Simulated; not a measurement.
Reactions of CH3NOZn (`OC=[N][ZnH]`).

Calculated with an electronic-structure code (gas phase, PBE0-D4/def2-TZVP geometries, no zero-point term in ΔE). CCSD(T)/CBS is the MP2 limit (def2-TZVPP, def2-QZVPP) plus CCSD(T) − MP2 in def2-TZVPP, frozen cores. This one scheme is used for every species, atoms too. Double bonds are as drawn, so ΔE can hold a change between cis and trans. Open shells (•) are unrestricted, without spin–orbit coupling. Spin–orbit coupling would lower the free atoms: a little for C, O. Bonds to Ge, Zn are less sure, by a few kJ/mol each and by 10 to 20 or more in all where they break to atoms, as the def2 sets lack core-valence functions. Scalar relativity is left out up to krypton. One conformer a species, not always the lowest.

| reaction | CCSD/CBS(def2) (kJ/mol) | CCSD(T)/CBS(def2) (kJ/mol) |
| --- | --- | --- |
| `O/C=[N]/[ZnH]` + `NCF` → `FC[NH][ZnH]` + `N=CO` | 6 | 7 |
| `O/C=[N]/[ZnH]` + CH₃SH → `C[S][ZnH]` + `N=CO` | -60 | -59 |
| `O/C=[N]/[ZnH]` + `OC(F)F` → `FC(F)[O][ZnH]` + `N=CO` | -51 | -49 |
| `O/C=[N]/[ZnH]` + `O[SiH3]` → `[SiH3][O][ZnH]` + `N=CO` | -53 | -51 |
| `O/C=[N]/[ZnH]` + CH₃NH₂ → `C[NH][ZnH]` + `N=CO` | 14 | 14 |
| `O/C=[N]/[ZnH]` → C• + 3 H• + N• + O• + Zn (atom) | 2265 | 2320 |
| `O/C=[N]/[ZnH]` + `[OH][GeH3]` → `[ZnH][O][GeH3]` + `N=CO` | -40 | -38 |

Largest T1 diagnostic: 0.017, for Zn (atom).

Wall times of runs on species here (6 to 8 atoms): PBE0-D4/def2-TZVPP single point (14 runs), 0.35 to 4.7 s each; PBE0-D4/def2-TZVP vibrational analysis (13 runs), 7.5 s to 2.5 min each. They ran on 2 to 4 threads of various Arm Neoverse and Intel Xeon processors (where recorded). Some hosts were shared, and the program was a development build.
